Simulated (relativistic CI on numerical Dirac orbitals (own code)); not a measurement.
# What each ingredient does to the levels of Np⁸²⁺

Base calculation: Dirac-Coulomb-Breit CI, KLI orbitals optimised for each configuration, model QED (radiative potential, 1s self-energy scaled to tabulated hydrogen-like ionisation energies), unscaled Slater integrals.

Configurations in the expansion (outside the closed core [Ne]): 3s, 3p, 3d, 4s, 4p, 4d, 4f, 5s, 5p, 5d, 5f, 5g, 6s, 6p, 6d, 7s, 7p. Levels of other configurations are missing.

Variants: (1) one mean potential for all configurations. Shifts of the energy above 3s 2S_1/2, in eV, for the lowest level and the first level of each name with at least 55 % of one term (blank where a level changes its place among those of its configuration and J or its character, or is not in the variant):

```
     Level     Base   Δ(1)
 3s 2S_1/2     0.00   0.00
3p 2P°_1/2   233.41  +0.26
3p 2P°_3/2  1371.94  +0.25
 3d 2D_3/2  1619.60  -0.09
 3d 2D_5/2  1861.18  -0.10
 4s 2S_1/2  5751.43  -0.57
4p 2P°_1/2  5846.78  -0.44
4p 2P°_3/2  6312.89  -0.45
 4d 2D_3/2  6406.62  -0.61
 4d 2D_5/2  6510.97  -0.60
4f 2F°_5/2  6557.35  -0.87
4f 2F°_7/2  6603.55  -0.87
 5s 2S_1/2  8292.21  -0.71
5p 2P°_1/2  8339.65  -0.62
5p 2P°_3/2  8573.42  -0.66
 5d 2D_3/2  8619.20  -0.71
 5d 2D_5/2  8672.95  -0.73
5f 2F°_5/2  8696.09  -0.89
5f 2F°_7/2  8719.87  -0.88
 5g 2G_7/2  8722.98  -0.91
 5g 2G_9/2  8737.00  -0.90
 6s 2S_1/2  9630.19  -0.77
```

At this charge energies of transitions that change n are usually good to better than 1 %, and those within a shell (Δn = 0) to a few per cent.

Ionisation energy from one configuration of each of the two ions, the ground ones as tabulated or assumed: base 12500 eV. The NIST ASD value (theoretical) is 12500 ± 170 eV.

Cost: of two timed runs behind this, the shorter needed 1.1 s of wall time and the longer 1.4 s, on one thread (processor not recorded).
